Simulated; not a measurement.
Reactions of C$_{2}$H$_{6}$O$_{2}$Si$_{2}$, SMILES `O[SiH2]C#C[SiH2]O`.

Gas-phase electronic energies from the program, PBE0-D4/def2-TZVP geometries. CCSD(T)/CBS adds triple-zeta CCSD(T) − MP2 to the extrapolated MP2 energy (def2 sets, frozen cores). This one scheme is used for every species. Functionals use def2-TZVPP. B3LYP here is the variant with VWN-RPA as its local correlation; programs differ in this. For Ge, Se outer-core shells are correlated without core-valence functions, which leaves a few kJ/mol of doubt a bond. Scalar relativity is left out up to krypton. Each species was taken in one conformer, which may not be the lowest.

```json
{"reaction": "`O[SiH2]C#C[SiH2]O` + `[SiH3]CS` → `O[SiH2]SC[SiH3]` + `C#C[SiH2]O`", "B3LYP-D4 (kcal/mol)": "-4.6", "CCSD(T)/CBS(def2) (kcal/mol)": "-5.1"}
{"reaction": "`O[SiH2]C#C[SiH2]O` + `OBF` → `O[SiH2]OBF` + `C#C[SiH2]O`", "B3LYP-D4 (kcal/mol)": "-15.4", "CCSD(T)/CBS(def2) (kcal/mol)": "-15.6"}
{"reaction": "`O[SiH2]C#C[SiH2]O` + `O[SiH2]F` → `O[SiH2]O[SiH2]F` + `C#C[SiH2]O`", "B3LYP-D4 (kcal/mol)": "-20.5", "CCSD(T)/CBS(def2) (kcal/mol)": "-20.7"}
{"reaction": "`O[SiH2]C#C[SiH2]O` + `OBF` → `O[SiH2]B(O)F` + `C#C[SiH2]O`", "B3LYP-D4 (kcal/mol)": "17.4", "CCSD(T)/CBS(def2) (kcal/mol)": "17.6"}
{"reaction": "`O[SiH2]C#C[SiH2]O` + GeH₄ → `O[SiH2]C#[C][GeH3]` + `O[SiH3]`", "B3LYP-D4 (kcal/mol)": "7.4", "CCSD(T)/CBS(def2) (kcal/mol)": "6.2"}
{"reaction": "`O[SiH2]C#C[SiH2]O` + `C[SeH]` → `C[Se][SiH2]O` + `C#C[SiH2]O`", "B3LYP-D4 (kcal/mol)": "-4.9", "CCSD(T)/CBS(def2) (kcal/mol)": "-5.9"}
{"reaction": "`O[SiH2]C#C[SiH2]O` + `N=C(N)S` → `N=C(S)N[SiH2]O` + `C#C[SiH2]O`", "B3LYP-D4 (kcal/mol)": "-3.8", "CCSD(T)/CBS(def2) (kcal/mol)": "-4.3"}
{"reaction": "`O[SiH2]C#C[SiH2]O` + `FBS` → `O[SiH2]SBF` + `C#C[SiH2]O`", "B3LYP-D4 (kcal/mol)": "-4.7", "CCSD(T)/CBS(def2) (kcal/mol)": "-5.6"}
{"reaction": "`O[SiH2]C#C[SiH2]O` + `CNC` → `CN(C)[SiH2]O` + `C#C[SiH2]O`", "B3LYP-D4 (kcal/mol)": "-6.0", "CCSD(T)/CBS(def2) (kcal/mol)": "-6.3"}
{"reaction": "`O[SiH2]C#C[SiH2]O` + `N[SiH2][AlH2]` → `O[SiH2]N[SiH2][AlH2]` + `C#C[SiH2]O`", "B3LYP-D4 (kcal/mol)": "-8.0", "CCSD(T)/CBS(def2) (kcal/mol)": "-8.5"}
```

Largest T1 diagnostic: 0.014, for `FBS`.

Wall times of runs on species here (5 to 14 atoms): PBE0-D4/def2-TZVPP single point (22 runs), 0.65 to 6 s each on 2 to 4 threads, plus one NVIDIA H100 GPU for one of the runs; B3LYP-D4/def2-TZVPP single point (22 runs), 0.9 to 9 s each on 2 to 4 threads, plus one NVIDIA H100 GPU for one of the runs; CCSD(T)/def2-TZVPP single point (22 runs), 2.8 s to 7 min each on 2 to 4 threads, plus one NVIDIA H100 GPU for one of the runs; PBE0-D4/def2-TZVP vibrational analysis (17 runs), 15 s to 4.1 min each on 2 to 4 threads. They ran on various AMD EPYC, Arm Neoverse and Intel Xeon processors (where recorded). Some hosts and some GPUs were shared, and the program was a development build.
